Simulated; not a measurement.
Mean bond length (Å) of eight silicon and germanium compounds: PBE-D3(BJ) beside PBE0-D3(BJ), computed with an electronic-structure code for isolated molecules in the bases named; differences from unrounded values. The eight are the first of their class met in an unordered collection, after screening for sound electronic states; none was chosen by its value. Each level has its own optimised geometry.

```json
[
 {"molecule": "C₃H₉NSi₂, SMILES [SiH2]1[SiH2]CN=C1C", "basis": "def2-SVP", "PBE0-D3(BJ)": "1.460"},
 {"molecule": "C₃H₆O₂Si, SMILES C=C1OC([SiH3])O1", "basis": "def2-SVP", "PBE0-D3(BJ)": "1.382"},
 {"molecule": "Se(OH)(GeH3) (GeH₄OSe), SMILES O[Se][GeH3]", "basis": "def2-SVP", "PBE0-D3(BJ)": "1.628"},
 {"molecule": "ClH₅N₂OSi, SMILES N[Si](N)(O)Cl", "basis": "def2-SVP", "PBE0-D3(BJ)": "1.352"},
 {"molecule": "C₄H₁₀OSi, SMILES [Si@@H]1(C)CO[C@@H]1C", "basis": "def2-SVP", "PBE0-D3(BJ)": "1.344"},
 {"molecule": "Si(F)(Br)(OH)(NH2) (BrFH₃NOSi), SMILES N[Si](O)(F)Br", "basis": "def2-SVP", "PBE0-D3(BJ)": "1.451"},
 {"molecule": "Si(Cl)2(Me)(OH) (CH₄Cl₂OSi), SMILES C[Si](O)(Cl)Cl", "basis": "def2-SVP", "PBE0-D3(BJ)": "1.485"},
 {"molecule": "hexafluorodisilane (F6Si2), SMILES F[Si](F)(F)[Si](F)(F)F", "basis": "def2-SVP", "PBE0-D3(BJ)": "1.702"}
]
```

**Question.** Estimate the PBE-D3(BJ) values and say how PBE-D3(BJ) differs from PBE0-D3(BJ) over the set. (Estimate from the structure and the level; the computed values follow.)

**Answer.** 
```csv
molecule,PBE-D3(BJ),difference
"C₃H₉NSi₂, SMILES [SiH2]1[SiH2]CN=C1C",1.470,0.010
"C₃H₆O₂Si, SMILES C=C1OC([SiH3])O1",1.395,0.012
"Se(OH)(GeH3) (GeH₄OSe), SMILES O[Se][GeH3]",1.646,0.017
"ClH₅N₂OSi, SMILES N[Si](N)(O)Cl",1.364,0.013
"C₄H₁₀OSi, SMILES [Si@@H]1(C)CO[C@@H]1C",1.354,0.011
"Si(F)(Br)(OH)(NH2) (BrFH₃NOSi), SMILES N[Si](O)(F)Br",1.465,0.014
"Si(Cl)2(Me)(OH) (CH₄Cl₂OSi), SMILES C[Si](O)(Cl)Cl",1.497,0.012
"hexafluorodisilane (F6Si2), SMILES F[Si](F)(F)[Si](F)(F)F",1.718,0.016
```
PBE-D3(BJ) lies below PBE0-D3(BJ) in 0 and above it in 8 of the eight; the mean signed difference is 0.013 and the largest 0.017 Å.
